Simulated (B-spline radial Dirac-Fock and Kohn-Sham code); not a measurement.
Ionisation of each subshell: Pu¹¹⁺

System: Pu¹¹⁺, configuration [Xe] 4f14 5d10 5f1 6s2 6p2; nuclear rms radius 5.8948 fm (A = 244).

These are calculated numbers from a radial atomic solver; the model is ΔSCF Dirac-Fock with Breit, self-energy and vacuum polarisation, finite nucleus, configuration average. Electron correlation is not included. Energies are counted from the vacuum level.

All terms are in eV, carry their sign (relaxation lowers the binding energy) and add up to the binding energy; ⟨r⟩ is the mean radius of the orbital in the initial state.

```tsv
subshell	−ε (Koopmans)	relaxation	Breit	QED	binding energy	⟨r⟩ (bohr)
K (1s)	122866.1	-101.23	-517.39	-276.67	121970.8	0.013
L1 (2s)	23473.2	-58.45	-64.90	-46.39	23303.5	0.055
L2 (2p1/2)	22632.4	-64.46	-107.46	-4.08	22456.4	0.044
L3 (2p3/2)	18366.7	-57.94	-56.43	-6.14	18246.2	0.055
M1 (3s)	6186.6	-30.93	-12.93	-10.89	6131.9	0.142
M2 (3p1/2)	5804.2	-32.59	-21.82	-1.28	5748.5	0.134
M3 (3p3/2)	4805.9	-29.03	-10.67	-1.65	4764.5	0.152
M4 (3d3/2)	4206.3	-32.81	-9.49	0.77	4164.8	0.131
M5 (3d5/2)	4007.7	-31.65	-6.26	0.27	3970.1	0.137
N1 (4s)	1773.6	-12.10	-3.00	-2.90	1755.7	0.309
N2 (4p1/2)	1598.8	-12.29	-5.17	-0.26	1581.1	0.307
N3 (4p3/2)	1332.1	-10.51	-2.16	-0.37	1319.1	0.342
N4 (4d3/2)	1053.9	-10.82	-1.61	0.24	1041.7	0.338
N5 (4d5/2)	1004.8	-10.30	-0.82	0.12	993.8	0.349
N6 (4f5/2)	637.7	-11.20	-0.04	0.22	626.6	0.337
N7 (4f7/2)	624.8	-10.92	0.31	0.17	614.4	0.342
O1 (5s)	545.4	-3.12	-0.69	-0.72	540.9	0.640
O2 (5p1/2)	473.2	-3.00	-1.16	-0.03	469.0	0.663
O3 (5p3/2)	407.4	-2.38	-0.42	-0.06	404.5	0.734
O4 (5d3/2)	296.7	-2.03	-0.22	0.07	294.5	0.802
O5 (5d5/2)	286.4	-1.87	-0.06	0.05	284.5	0.826
O6,7 (5f)	170.2	-1.00	0.11	0.05	169.3	1.036
P1 (6s)	207.7	-0.44	-0.18	-0.20	206.9	1.274
P2,3 (6p)	172.7	-0.29	-0.17	-0.01	172.2	1.478
```

For the deepest level, K (1s), the Breit terms make up -0.424 % of the binding energy, QED -0.227 % and orbital relaxation -0.083 %.

Going to the tabulated ground configuration of the next ion removes an electron from O6,7 (5f), computed at 169.3 eV. NIST lists 179 ± 9 eV as the ionisation energy of this species (theoretical), +9.67 eV from the computed value. Where a p, d or f shell is open in either ion the computed value averages over both j values and all terms, while the table refers to the lowest levels; that difference holds spin-orbit splitting (largest in heavy or highly charged ions), term energies where several electrons share open shells, and correlation, and it can reach 10 % or more.
